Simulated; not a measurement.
Computed with an electronic-structure code on PBE0-D4/def2-TZVP structures; ΔE is electronic, products minus reactants. CBS: MP2 limit from def2 TZ/QZ plus the TZ coupled-cluster correction, frozen cores. DFT in def2-TZVPP. B3LYP here is the variant with VWN-RPA as its local correlation; programs differ in this. Each species was taken in one conformer, which may not be the lowest. Close contacts that the SMILES don't draw, and that count in the energies: S···Al 2.50 Å in `[CH3][AlH][CH2]S`; S···Al 2.52 Å in `[CH3][Al]([CH3])[CH2]S`.

Reaction (redistribution): `[CH3][Al]([CH3])[N]=C=O` + `[CH3][AlH][CH2]S` → `[CH3][Al]([CH3])[CH2]S` + `[CH3][AlH][N]=C=O`

`[CH3][Al]([CH3])[N]=C=O`:

```xyz
12

C     1.458    0.100   -1.339
Al    0.080   -0.025    0.023
C     0.295   -0.605    1.864
N    -1.568    0.450   -0.470
C    -2.670    0.767   -0.800
O    -3.749    1.078   -1.123
H     1.583    1.137   -1.667
H     1.179   -0.472   -2.230
H     2.430   -0.261   -0.996
H    -0.336   -1.476    2.071
H     1.325   -0.871    2.109
H    -0.026    0.178    2.558
```

`[CH3][AlH][CH2]S`:

Z-matrix (Å, degrees):
```
C
Al 1 1.952
H 1 1.093 2 111.7
H 1 1.095 2 110.8 3 119.1
H 1 1.094 2 112.0 3 -121.2
C 2 1.960 1 119.5 3 140.2
S 2 2.500 1 113.8 3 87.2
H 2 1.590 1 124.3 3 -43.5
H 6 1.087 2 127.2 1 155.0
H 6 1.091 2 116.9 1 6.0
H 7 1.344 2 87.4 1 -149.3
```

`[CH3][Al]([CH3])[CH2]S`:

Cartesian coordinates in Å:
```
C -1.917 0.884 0.034
Al -0.140 0.080 0.180
C 0.200 -1.663 1.007
C 1.398 1.141 -0.419
S 1.128 0.192 -1.994
H -2.246 1.279 1.001
H -1.937 1.714 -0.678
H -2.669 0.155 -0.283
H -0.013 -1.625 2.081
H -0.439 -2.447 0.590
H 1.239 -1.989 0.901
H 2.433 1.036 -0.104
H 1.206 2.179 -0.692
H 1.757 -0.936 -1.626
```

`[CH3][AlH][N]=C=O`:

```xyz
9

C    -1.574   -0.525    0.283
Al    0.083    0.361    0.759
N     1.394    0.376   -0.439
C     2.288    0.399   -1.232
O     3.159    0.419   -2.009
H    -2.277   -0.577    1.118
H    -2.070    0.004   -0.538
H    -1.387   -1.543   -0.071
H     0.384    1.087    2.128
```

```
             level  ΔE (kJ/mol)  difference from CCSD(T)/CBS
       LDA (SPW92)          8.6                          3.0
            PBE-D4          7.0                          1.4
         revPBE-D4          5.9                          0.3
           BLYP-D4          5.4                         -0.2
         r2SCAN-D4          6.9                          1.3
            B97M-V          7.3                          1.7
           PBE0-D4          6.7                          1.1
          B3LYP-D4          5.5                         -0.1
        r2SCANh-D4          6.9                          1.3
        r2SCAN0-D4          6.8                          1.2
      CAM-B3LYP-D4          5.9                          0.3
           ωB97X-V          6.1                          0.5
           ωB97M-V          5.9                          0.3
            B2PLYP          6.6                          1.0
          PBE-QIDH          6.7                          1.1
            revPBE          8.4                          2.8
              BLYP          7.8                          2.2
            r2SCAN          7.4                          1.8
              PBE0          8.0                          2.4
             B3LYP          7.6                          2.0
           r2SCAN0          7.3                          1.7
             BHLYP          7.0                          1.4
         CAM-B3LYP          7.3                          1.7
           LC-ωPBE          7.6                          2.0
RPA@PBE/def2-TZVPP          4.5                         -1.1
       HF/def2-SVP          5.8                          0.2
      MP2/def2-SVP          4.8                         -0.8
     CCSD/def2-SVP          5.1                         -0.5
  CCSD(T)/def2-SVP          5.0                         -0.6
     HF/def2-TZVPP          6.3                          0.7
    MP2/def2-TZVPP          5.0                         -0.6
SCS-MP2/def2-TZVPP          5.0                         -0.6
   CCSD/def2-TZVPP          5.5                         -0.1
CCSD(T)/def2-TZVPP          5.3                         -0.3
     HF/def2-QZVPP          6.3                          0.7
    MP2/def2-QZVPP          5.1                         -0.5
SCS-MP2/def2-QZVPP          5.2                         -0.4
      HF/CBS(def2)          6.3                          0.7
     MP2/CBS(def2)          5.3                         -0.3
    CCSD/CBS(def2)          5.8                          0.2
       CCSD(T)/CBS          5.6                            0
```

Largest T1 diagnostic among the species: 0.015.

Leaving LDA and LC-ωPBE aside and taking each functional with its dispersion term where it has one, the values, not all of them listed here, spread over 2.0 kJ/mol, from BHLYP-D4 to B97M-V.

CCSD(T)/CBS has its own doubt, a few kJ/mol and more with outer-core shells, so smaller differences from it don't rank the levels.

Wall times of runs on species here (9 to 14 atoms): BLYP-D4/def2-TZVPP single point (4 runs), 1.4 to 3.5 s each; BHLYP-D4/def2-TZVPP single point (4 runs), 2 to 5 s each; r2SCAN-D4/def2-TZVPP single point (4 runs), 2.8 to 8.5 s each; r2SCANh-D4/def2-TZVPP single point (4 runs), 3.2 to 9 s each; wB97M-V/def2-TZVPP single point (4 runs), 6.5 to 18 s each; CCSD(T)/def2-TZVPP single point (4 runs), 38 s to 14 min each. They ran on 2 to 4 threads of Arm Neoverse V1 or Arm Neoverse V2 (where recorded). Some hosts were shared, so the times are rough. The program was a development build.
